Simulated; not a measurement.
Atom: platinum atom, Pt, net charge 0, triplet state.

Property: electron affinity (to the doublet state of charge -1; a negative value means that the extra electron is unbound and the number depends on the basis; each state is the SCF solution reached for its spin; for the doublet the Hartree-Fock reference is unstable and T1 is 0.031), in eV. Valence correlation only, unless marked. UHF or UKS for open shells. No spin-orbit coupling. Frozen are the shells of the preceding noble gas and the d and f shells that filled before the atom's block. Past Kr the def2 sets carry scalar-relativistic core potentials. Anions need diffuse functions: def2-D sets add few. 

| level | program | electron affinity (eV) |
|---|---|---|
| SVWN5/def2-TZVPD | unnamed code | [?] |
| PBE0/def2-TZVPD | unnamed code | 1.69 |
| CAM-B3LYP/def2-TZVPD | unnamed code | 1.72 |
| wB97X-V/def2-TZVPD | unnamed code | 1.52 |
| wB97X/def2-TZVPD | unnamed code | [?] |
| SCS-MP2/def2-TZVPPD | unnamed code | 1.72 |
| CCSD/def2-SVPD | unnamed code | 1.55 |
| CCSD/def2-TZVPPD | unnamed code | 1.55 |

Question: Complete the blanks.

Answer: 
- SVWN5/def2-TZVPD, electron affinity (eV): 2.30
- wB97X/def2-TZVPD, electron affinity (eV): 1.75

The program is a first-principles code.
